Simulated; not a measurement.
Reactions of CH₄F₂GaN, SMILES `C[NH][Ga]([F])[F]`.

Gas-phase electronic energies from the program, PBE0-D4/def2-TZVP geometries. CCSD(T)/CBS is the MP2 limit (def2-TZVPP, def2-QZVPP) plus CCSD(T) − MP2 in def2-TZVPP, frozen cores. This one scheme is used for every species. No spin–orbit coupling; open shells (•) take unrestricted orbitals. For Ga, Se outer-core shells are correlated without core-valence functions, which leaves a few kJ/mol of doubt a bond. Scalar relativity is left out up to krypton. One conformer a species, not always the lowest.

Q: Order these by ΔE at CCSD(T)/CBS, lowest first. (An estimate is asked.)
A. `C[NH][Ga]([F])[F]` + H₂O → `[OH][Ga]([F])[F]` + CH₃NH₂
B. `C[NH][Ga]([F])[F]` + `CC#C[SiH3]` → `CC#C[SiH2]C` + `[NH2][Ga]([F])[F]`
C. `C[NH][Ga]([F])[F]` → `[F][Ga][F]`• + `C[NH]`•
D. `C[NH][Ga]([F])[F]` + H–F → `[F][Ga]([F])[F]` + CH₃NH₂
E. `C[NH][Ga]([F])[F]` + `C#CC[SeH]` → `C#[C][Ga]([F])[F]` + `CNC[SeH]`

A: B (-86.4 kJ/mol), D (-13.1 kJ/mol), A (-1.7 kJ/mol), E (+43.9 kJ/mol), C (+376.3 kJ/mol).

Largest T1 diagnostic: 0.017, for `[F][Ga][F]`•.

Wall-clock times of runs on species here: CCSD(T)/def2-TZVPP single point (14 runs), 0.25 s to 2.8 min each. They ran on 2 to 4 threads of various Arm Neoverse and Intel Xeon processors (where recorded). Some shared hosts; development build.
